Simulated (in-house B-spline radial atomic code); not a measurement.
## Ionising Fm4+ with different functionals

Computed with an all-electron radial atomic-structure program (B-spline basis): scalar-relativistic (spin-free X2C) Hamiltonian, Fermi nucleus of rms radius 5.88517 fm, spin-polarised at highest spin, spherical fractional occupations for the functionals, the average over the highest-spin determinants for Hartree-Fock. The ionisation energy is the difference of two self-consistent energies, [Rn] 5f10 → [Rn] 5f9, without Breit or QED terms; ε is the level of the shell that loses the electron (its least bound occupied spin orbital). There is no spin-orbit coupling in this Hamiltonian.

Hybrids are left out here: with spherical fractional occupations of an open shell their exact exchange keeps a self-interaction that integer-occupation calculations don't have.

```json
{"method": "Hartree-Fock", "rung": "Hartree-Fock", "ΔSCF (eV)": "54.78", "-ε(5f) (eV)": "57.70"}
{"method": "LDA VWN5", "rung": "LDA", "ΔSCF (eV)": "58.91", "-ε(5f) (eV)": "50.25"}
{"method": "LDA PW92", "rung": "LDA", "ΔSCF (eV)": "58.90", "-ε(5f) (eV)": "50.25"}
{"method": "LDA exchange-only", "rung": "LDA", "ΔSCF (eV)": "56.83", "-ε(5f) (eV)": "48.25"}
{"method": "PBE", "rung": "GGA", "ΔSCF (eV)": "58.52", "-ε(5f) (eV)": "49.88"}
{"method": "PBEsol", "rung": "GGA", "ΔSCF (eV)": "58.59", "-ε(5f) (eV)": "49.95"}
{"method": "BLYP", "rung": "GGA", "ΔSCF (eV)": "58.28", "-ε(5f) (eV)": "49.66"}
{"method": "RPBE", "rung": "GGA", "ΔSCF (eV)": "58.46", "-ε(5f) (eV)": "49.82"}
{"method": "PW91", "rung": "GGA", "ΔSCF (eV)": "58.61", "-ε(5f) (eV)": "49.98"}
{"method": "BP86", "rung": "GGA", "ΔSCF (eV)": "58.65", "-ε(5f) (eV)": "50.01"}
{"method": "AM05", "rung": "GGA", "ΔSCF (eV)": "58.65", "-ε(5f) (eV)": "50.00"}
{"method": "OLYP", "rung": "GGA", "ΔSCF (eV)": "58.90", "-ε(5f) (eV)": "50.23"}
{"method": "TPSS", "rung": "meta-GGA", "ΔSCF (eV)": "58.27", "-ε(5f) (eV)": "49.66"}
{"method": "SCAN", "rung": "meta-GGA", "ΔSCF (eV)": "58.32", "-ε(5f) (eV)": "49.78"}
{"method": "r2SCAN", "rung": "meta-GGA", "ΔSCF (eV)": "57.95", "-ε(5f) (eV)": "49.40"}
{"method": "revTPSS", "rung": "meta-GGA", "ΔSCF (eV)": "58.32", "-ε(5f) (eV)": "49.69"}
```

Problem. How do they compare with the NIST value?

Solution. NIST lists 55 eV ± 1.9 (tabulated theory, ground level to ground level). Errors run from -0.22 to +3.91 eV. The correlated functionals all miss on the same side by more than they spread, so the cause is common to them (spin-orbit coupling, Breit-QED terms, multiplet and fine-structure energies, or a listed next ion that isn't the cheapest removal here) and closeness doesn't rank the functionals. Hartree-Fock also lacks correlation.

Time and hardware: 16 timed runs behind this took 0.4 to 0.79 s of wall time each (median 0.43 s), on one thread (processor not recorded).
